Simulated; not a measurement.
One group Y is varied and pulled off as a radical: Y-Sn(N(CH3)2)3. All species are isolated molecules in the gas phase. Each species was relaxed from one start; no search for lower structures was made at this level. In the def2 sets, heavy atoms carry core potentials. Strings in code marks are SMILES.

Computed with PBE0-D3(BJ)/def2-SVP. All candidates: neutral, multiplicity 1.

| Quantity | Result |
|---|---|
| HOMO | -5.61 eV |
| vertical ionisation energy (Delta-SCF) | 7.09 eV |
| adiabatic ionisation energy (no zero-point term) | 6.66 eV |

**Question.** Identify which member has these values.
(A) `C[N](C)[Sn]([N](C)C)([N](C)C)[C](F)(F)F`
(B) `C[N](C)[Sn]([CH3])([N](C)C)[N](C)C`
(C) `C[CH](C)[Sn]([N](C)C)([N](C)C)[N](C)C`
(D) `C[N](C)[Sn]([CH2]C(F)(F)F)([N](C)C)[N](C)C`

**Answer.** B, `C[N](C)[Sn]([CH3])([N](C)C)[N](C)C`. The others give `C[CH](C)[Sn]([N](C)C)([N](C)C)[N](C)C`: -5.46 eV, 6.91 eV, 6.68 eV; `C[N](C)[Sn]([N](C)C)([N](C)C)[C](F)(F)F`: -5.88 eV, 7.38 eV, 7.07 eV; `C[N](C)[Sn]([CH2]C(F)(F)F)([N](C)C)[N](C)C`: -5.74 eV, 7.22 eV, 6.87 eV
